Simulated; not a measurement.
Question: Charge is removed step by step from the 1s1/2 level of neutral beryllium, starting from [He] 2s2. Method: Dirac Kohn-Sham, PBE, spin-unpolarised, spherical densities, finite nucleus; Fermi nuclear charge, rms radius 2.519 fm; computed with a radial shooting solver on a logarithmic mesh with Libxc functionals. At the starting occupation the eigenvalue is -106.21 eV. Estimate the energy to remove one whole electron from this level, the eigenvalue at the end, and how far E(n) bends from a straight line.

Answer: Delta-SCF 128.28 eV; final eigenvalue -151.31 eV; the deviation from the straight line is -5.651 eV at 0.5 electron removed, the largest on the grid computed. Slater's transition state (half an electron removed) gives 128.04 eV. Integrating minus the eigenvalue over the occupation (Janak's theorem) gives 128.28 eV. The mean slope of the eigenvalue, de/dn, is 45.1 eV per electron.

Timing: 5 timed runs behind this needed 0.02 s of wall time each, on one thread (processor not recorded).
